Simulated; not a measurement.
The numbers below are computed, except where a source is named.
La18+, 39 electrons, occupied as [Ar] 3d10 4s2 4p5 4d3 5p1 (not the ground configuration).

Level of theory: non-relativistic Kohn-Sham, B86b exchange with PBE correlation, spin-polarised, spherical densities, point nucleus; open shells are filled with parallel spins first (spin-orbit coupling, left out, can overturn this in heavy ions); relativity is left out, which matters for an element this heavy (a radial shooting solver on a logarithmic mesh with Libxc functionals).

Energy parts (eV):
part                      energy
total                 -220081.50
kinetic                220027.15
electron-nucleus      -503217.15
Hartree                 68031.00
exchange-correlation    -4922.50

Orbitals (lengths in bohr, moments of r in powers of bohr):
| orbital | occ. | eigenvalue (eV) | <1/r> |
|---|---|---|---|
| 1s up | 1 | -37392.59 | 56.47 |
| 1s down | 1 | -37391.92 | 56.47 |
| 2s up | 1 | -6175.788 | 13.03 |
| 2s down | 1 | -6173.472 | 13.03 |
| 2p up | 3 | -5861.278 | 13.05 |
| 2p down | 3 | -5859.221 | 13.05 |
| 3s up | 1 | -1662.019 | 4.849 |
| 3s down | 1 | -1660.469 | 4.851 |
| 3p up | 3 | -1527.327 | 4.782 |
| 3p down | 3 | -1525.586 | 4.784 |
| 3d up | 5 | -1278.223 | 4.666 |
| 3d down | 5 | -1275.958 | 4.667 |
| 4s up | 1 | -641.6506 | 2.191 |
| 4s down | 1 | -632.9365 | 2.190 |
| 4p up | 3 | -589.0282 | 2.123 |
| 4p down | 2 | -580.3742 | 2.121 |
| 4d up | 3 | -496.2786 | 1.986 |
| 4d down | 0 | -487.8282 | 1.985 |
| 4f up | 0 | -385.8941 | 1.742 |
| 4f down | 0 | -378.3550 | 1.748 |
| 5s up | 0 | -330.1409 | 1.186 |
| 5s down | 0 | -324.6020 | 1.184 |
| 5p up | 1 | -307.7357 | 1.146 |
| 5p down | 0 | -302.2665 | 1.145 |

The highest occupied level is 5p up at -307.74 eV. The configuration is held as typed, so some empty levels lie below it. The density falls to 0.001 e/bohr^3 at r = 2.13 bohr. Spin moment in Bohr magnetons: 5. Virial ratio -V/T = 2.00025. The electron density at the nucleus is 1.313e+05 e/bohr^3. The spin density at the nucleus is -3.099 e/bohr^3 (1s -1.356, 2s -1.584, 3s -0.623, 4s 0.465). Summed over all electrons, <r^2> = 8.081 bohr^2, which gives a Langevin (diamagnetic) susceptibility term of -6.4 x 10^-6 cm^3/mol.

Cost: the run behind this took 0.18 s (wall time) on one thread (processor not recorded).
